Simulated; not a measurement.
Starting geometry of a relaxation: Al(Me)2H, multiplicity 1.

```xyz
10

Al     0.5250    -0.1418    -0.3609
C     -0.4209    -1.7091     0.3951
H     -0.3393    -2.6044    -0.2474
H     -1.4969    -1.5098     0.5287
H     -0.0517    -1.9975     1.4024
C      0.0569     1.7842    -0.1616
H      0.7022     2.4493    -0.7772
H      0.1624     2.1734     0.8461
H     -0.9609     1.9993    -0.4438
H      1.8232    -0.4437    -1.1814
```
Charge 0, spin multiplicity 1.

Question: Where does a relaxation with PBE/def2-TZVP, unrestricted as run take it?

Answer: After 50 energy evaluations the energy has fallen by 1.83 kcal/mol and the intended bonds are there, in a shape that is trigonal planar. The end point (C1): minimum.

Final distances Al1–C2 1.966 Å, Al1–C6 1.966 Å, Al1–H10 1.605 Å; angles at Al1 118, 119, 123°.

No other multiplicity that converged ends lower. At the end point <S²> = 0.00. Bonds are judged by distance (1.2 times the sum of covalent radii, 1.32 for bridging hydrogen, 1.5 where pieces are held stiffly; atoms across a flat four-ring of two O, N, S or halogen bridges, and doubly bridged s-block atoms, are not joined).
